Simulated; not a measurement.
Valence configurations of Sg+ (all share [Rn]). Method: scalar-relativistic Kohn-Sham, r2SCAN, spin-polarised, spherical densities, finite nucleus; open shells are filled with parallel spins first (spin-orbit coupling, left out, can overturn this in heavy ions); meta-GGA in the generalised Kohn-Sham scheme; Fermi nuclear charge, rms radius 5.97 fm (estimated from 0.836 A^(1/3) + 0.57 fm); computed with a radial shooting solver on a logarithmic mesh with Libxc functionals. Order these by energy: 5f14 6d2 7s1.5 7p1.5; 5f14 6d3.5 7s1.5; 5f14 6d5; 5f14 6d2 7s2 7p1; 5f12 6d2 7s2 7p3; 5f13 6d4 7s2; 5f14 6d2.5 7s2 7p0.5; 5f12 6d3 7s2 7p2; 5f14 6d3 7s2; 5f13 6d3 7s2 7p1.

Answer. From the lowest, in eV above it: 5f14 6d3 7s2 0.000; 5f14 6d3.5 7s1.5 0.022; 5f14 6d5 2.279; 5f14 6d2.5 7s2 7p0.5 3.108; 5f14 6d2 7s2 7p1 6.386; 5f14 6d2 7s1.5 7p1.5 9.478; 5f13 6d4 7s2 28.227; 5f13 6d3 7s2 7p1 36.108; 5f12 6d3 7s2 7p2 79.620; 5f12 6d2 7s2 7p3 91.058. NIST lists [Rn] 5f14 6d3 7s2 as the ground configuration; this level of theory agrees among the configurations tried. The energies are those of spherical high-spin densities, not of single terms.

Cost: 10 timed runs behind this needed 0.39 to 0.49 s of wall time each (median 0.46 s), on one thread (processor not recorded).
